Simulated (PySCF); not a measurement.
```xyz
5

N      1.1452    -0.0608     0.0156
Al    -0.8352     0.0441    -0.0111
H      2.1734    -0.1148     0.0290
H     -1.3225    -1.4345     0.0540
H     -1.1610     1.5660    -0.0875
```

Charge 1, multiplicity 3.

Q: Give the Mulliken and meta-Löwdin atomic charges from PBE0-D3(BJ)/def2-TZVP (PySCF 2.14.0).

A: 
```
atom  Mulliken (e)  meta-Löwdin (e)
----  ------------  ---------------
N1            0.00            -0.02
Al2           0.58             0.78
H3            0.33             0.33
H4            0.05            -0.04
H5            0.05            -0.04
```
